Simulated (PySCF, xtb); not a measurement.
C6H13O, SMILES C[C](C)CC(C)O, multiplicity 2. One conformer was computed; it need not be the lowest.

Harmonic wavenumbers (cm⁻¹) from GFN2-xTB (xtb) at its own minimum, in rising order: 41, 44, 97, 105, 149, 223, 250, 274, 301, 356, 400, 421, 585, 791, 859, 905, 959, 967, 993, 1008, 1028, 1050, 1075, 1101, 1198, 1218, 1280, 1303, 1329, 1334, 1355, 1394, 1399, 1406, 1453, 1468, 1470, 1486, 1488, 1493, 1497, 2802, 2877, 2889, 2934, 2936, 2969, 3004, 3009, 3024, 3036, 3044, 3049, 3550.

What does B3LYP-D3(BJ)/def2-SVP (PySCF 2.14.0) give at its own minimum? (The exact figures need the calculation; the answer reports its results.)

36, 81, 98, 109, 169, 264, 278, 300, 318, 378, 407, 438, 605, 760, 837, 892, 928, 947, 983, 996, 1020, 1052, 1082, 1123, 1214, 1240, 1276, 1321, 1358, 1368, 1382, 1391, 1397, 1412, 1438, 1445, 1449, 1462, 1463, 1468, 1472, 2926, 2933, 2950, 2996, 3021, 3037, 3051, 3064, 3092, 3099, 3122, 3125, 3819. Paired by order, the mean absolute difference is 34 cm⁻¹ and the zero-point energies are 109.6 and 111.4 kcal/mol.
